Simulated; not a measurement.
Which isomer of C2H6BrSn+ gives these data?

These gas-phase data were calculated for one isomer of C2H6BrSn+ at B3LYP-D3(BJ)/def2-SVP (harmonic, unscaled wavenumbers; equilibrium rotational constants with average atomic masses):

- rotational constants: 3.251, 1.313, 0.9467 GHz
- all wavenumbers above 1500 cm⁻¹: 3152, 3126, 3111, 3050, 3044, 1914

Candidates:

(1) `[CH3][Sn+]([CH3])[Br]`, a singlet
(2) `C[CH2][SnH+][Br]`, a singlet

Q: Assign the data to one candidate and say why.

A: Candidate (2). The band at 1914 cm⁻¹ lies where the Sn–H stretch is expected; (1) has no mode between 1650 and 2000 cm⁻¹.

The same quantities for all candidates:

```
     rotational constants (GHz)         wavenumbers above 1500 cm⁻¹  E above the lowest, B3LYP-D3(BJ)/def2-SVP (kcal/mol)
(1)          3.942, 1.32, 1.002  3191, 3191, 3163, 3162, 3046, 3044                                                   0.0
(2)        3.251, 1.313, 0.9467  3152, 3126, 3111, 3050, 3044, 1914                                                  12.7
```

Each candidate is one conformer. Atoms past krypton carry core potentials. Programs: an electronic-structure code.

Cost: 5 timed runs behind this (inputs of 10 atoms) took 19 s to 2.4 min of wall time each (median 83 s), on 2 threads of Arm Neoverse V2. Launch command: `dft run input.yaml --threads 2 --pin off --max-ram 4350MiB --events-out events.jsonl --progress --plain --runs-dir runs`. The hosts were shared, and the program was a development build.
